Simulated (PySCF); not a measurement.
Ligand exchange on a metal centre used in film growth or etching (Zr OCH3-Br). Gas-phase values, no solvent. One relaxed conformer stands for each flexible species; it need not be the lowest.

Computed with TPSSh-D3(BJ)/def2-TZVP // r2SCAN-D4/def2-SVP run with PySCF 2.14.0. All candidates: neutral, multiplicity 1. 

- HOMO: -7.46 eV
- LUMO: -1.77 eV
- HOMO–LUMO gap: 5.70 eV

Question: Identify which member has these values.
(A) [Zr(OCH3)(Br)3]
(B) [Zr(Br)4]
(C) [Zr(OCH3)3(Br)]
(D) [Zr(OCH3)2(Br)2]

Answer: D, [Zr(OCH3)2(Br)2]. The others give [Zr(OCH3)(Br)3]: -7.84 eV, -2.52 eV, 5.32 eV; [Zr(Br)4]: -8.27 eV, -3.29 eV, 4.98 eV; [Zr(OCH3)3(Br)]: -7.08 eV, -0.64 eV, 6.44 eV
